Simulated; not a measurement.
CH5BClFOSi, SMILES `FCO[SiH2]BCl` at its PBE0-D4/def2-TZVP geometry, where that method's forces vanish. Charge 0, multiplicity 1.

```xyz
11

F    -1.0569    0.6905    1.5645
C    -1.5873    0.9506    0.3130
O    -1.1220    0.0456   -0.5997
Si    0.5048   -0.1844   -0.8849
B     1.4293   -1.2960    0.5184
Cl    3.1674   -1.3891    0.4475
H    -2.6724    0.8526    0.3897
H    -1.2937    1.9775    0.0610
H     1.1630    1.1505   -0.9945
H     0.5718   -0.8773   -2.1975
H     0.8959   -1.9205    1.3825
```

Task: What forces (eV/Å) does r2SCAN-D4/def2-TZVPP give on these atoms? (Best estimate.)

Result: Computed: 
```
F1   0.165 -0.085  0.340
C2  -0.253  0.266 -0.162
O3   0.021 -0.192 -0.194
Si4  0.049 -0.007  0.024
B5  -0.140  0.003  0.006
Cl6  0.133 -0.007 -0.007
H7  -0.006 -0.007  0.004
H8   0.012  0.016 -0.004
H9   0.002 -0.012 -0.007
H10  0.010  0.012  0.014
H11  0.008  0.012 -0.015
```

Wall times of runs on this molecule (11 atoms): PBE0-D4/def2-TZVPP single point, 3.8 s; r2SCAN-D4/def2-TZVPP single point, 4.8 s; PBE0-D4/def2-TZVP relaxation, 4.4 min. They ran on 4 threads of Intel Xeon Platinum 8259CL. The hosts were shared, so the times are rough. The program was a development build.
